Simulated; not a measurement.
Reaction (cleavage of the Si–Ge bond): `[SiH3][GeH2][SiH2][GeH2][SiH2][GeH3]` + `C[O][Al]([OH])[OH]` → `C[O][Al]([OH])[O][SiH3]` + `[GeH3][SiH2][GeH2][SiH2][GeH3]`

Gas-phase electronic energies from the program, PBE0-D4/def2-TZVP geometries. CBS: MP2 limit from def2 TZ/QZ plus the TZ coupled-cluster correction, frozen cores. Functionals use def2-TZVPP. B3LYP here is the variant with VWN-RPA as its local correlation; programs differ in this. For Ge outer-core shells are correlated without core-valence functions, which leaves a few kJ/mol of doubt a bond. Scalar relativity is left out up to krypton. Each species was taken in one conformer, which may not be the lowest.

`[SiH3][GeH2][SiH2][GeH2][SiH2][GeH3]`:

Z-matrix (Å, degrees):
```
Si
Ge 1 2.380
H 1 1.487 2 109.8
H 1 1.486 2 109.8 3 119.7
H 1 1.486 2 110.9 3 -120.0
Si 2 2.383 1 113.5 3 -175.6
H 2 1.542 1 108.2 3 -54.1
H 2 1.542 1 109.4 3 62.3
Ge 6 2.381 2 110.7 1 -81.1
H 6 1.489 2 109.3 1 39.3
H 6 1.489 2 109.5 1 157.6
Si 9 2.380 6 109.9 2 52.5
H 9 1.541 6 109.3 2 -68.6
H 9 1.541 6 109.9 2 173.1
Ge 12 2.379 9 109.2 6 52.5
H 12 1.488 9 108.9 6 -67.3
H 12 1.489 9 110.9 6 173.6
H 15 1.539 12 109.8 9 68.7
H 15 1.539 12 110.1 9 -50.0
H 15 1.538 12 111.8 9 -170.6
```

`C[O][Al]([OH])[OH]`:

Cartesian coordinates in Å:
```
C -0.792 1.525 0.630
O -0.012 0.807 -0.283
Al 0.467 -0.797 -0.409
O 1.440 -1.302 -1.694
O -0.034 -1.906 0.762
H -1.174 0.895 1.442
H -1.647 1.977 0.118
H -0.201 2.332 1.075
H 1.741 -0.702 -2.374
H 0.212 -2.829 0.733
```

`C[O][Al]([OH])[O][SiH3]`:

```xyz
13

C     1.749    0.724    1.651
O     1.826    0.202    0.355
Al    0.687   -0.291   -0.774
O     1.182   -0.882   -2.273
O    -0.950   -0.205   -0.434
Si   -2.570   -0.285   -0.502
H     2.277    0.070    2.351
H     2.225    1.710    1.687
H     0.715    0.832    2.000
H     2.106   -0.951   -2.509
H    -3.149    0.262    0.754
H    -3.084    0.511   -1.649
H    -3.016   -1.695   -0.657
```

`[GeH3][SiH2][GeH2][SiH2][GeH3]`:

Cartesian coordinates in Å:
```
Ge -0.348 2.596 0.538
Si -1.548 0.624 1.115
Ge -1.552 -0.879 -0.732
Si 0.681 -1.115 -1.524
Ge 2.130 -1.587 0.302
H -1.005 3.283 -0.672
H -0.310 3.595 1.706
H 1.098 2.236 0.158
H -0.874 -0.036 2.267
H -2.936 0.974 1.521
H -2.101 -2.252 -0.301
H -2.461 -0.332 -1.849
H 1.100 0.164 -2.161
H 0.775 -2.198 -2.541
H 3.588 -1.746 -0.160
H 2.067 -0.443 1.329
H 1.696 -2.885 1.004
```

Is it downhill or uphill in electronic energy at CCSD(T)/CBS, and by how much? (An estimate is asked.)

The program gave: Downhill: ΔE = -81.2 kJ/mol.

What do these levels give: revPBE-D4, B3LYP-D4, r2SCAN0-D4, CAM-B3LYP-D4, revPBE, B3LYP, r2SCANh, r2SCAN0, CAM-B3LYP, LC-ωPBE, CCSD(T)/def2-TZVPP, MP2/def2-QZVPP? (Estimate.)

The calculation gave: revPBE-D4 -60.5, B3LYP-D4 -82.5, r2SCAN0-D4 -82.0, CAM-B3LYP-D4 -91.4, revPBE -69.2, B3LYP -92.2, r2SCANh -82.7, r2SCAN0 -84.4, CAM-B3LYP -97.9, LC-ωPBE -83.7, CCSD(T)/def2-TZVPP -83.3, MP2/def2-QZVPP -84.9 kJ/mol.

Largest T1 diagnostic among the species: 0.013.

Leaving LDA and LC-ωPBE aside and taking each functional with its dispersion term where it has one, the values, not all of them listed here, spread over 33.5 kJ/mol, from BHLYP-D4 to PBE-D4. LDA lies +3.4 kJ/mol from PBE without D4. In def2-TZVPP, CCSD(T) changes the Hartree–Fock value by +38.3 kJ/mol (the triples alone add +5.2 kJ/mol) and MP2 changes it by +36.6 kJ/mol.

Wall-clock times of runs on species here (10 to 20 atoms): revPBE-D4/def2-TZVPP single point (4 runs), 1.6 to 2.5 s each on 2 to 6 threads, plus one NVIDIA H100 GPU for 3 of the runs; CAM-B3LYP-D4/def2-TZVPP single point (4 runs), 1.9 to 2.9 s each on 2 to 6 threads, plus one NVIDIA H100 GPU for 3 of the runs; PBE-D4/def2-TZVPP single point (4 runs), 2 to 3.4 s each on 2 to 6 threads, plus one NVIDIA H100 GPU for 3 of the runs; B3LYP-D4/def2-TZVPP single point (4 runs), 2.7 to 5.5 s each on 2 to 6 threads, plus one NVIDIA H100 GPU for 3 of the runs; PBE0-D4/def2-TZVP relaxation (4 runs), 17 to 32 s each on 2 to 6 threads, plus one NVIDIA H100 GPU for 3 of the runs; PBE0-D4/def2-TZVP vibrational analysis (2 runs), 93 s to 1.9 min each on 2 to 4 threads, plus one NVIDIA H100 GPU for one of the runs. They ran on AMD EPYC 7R13 or Arm Neoverse V1 (where recorded). Some hosts and some GPUs were shared with other jobs. The program was a development build.
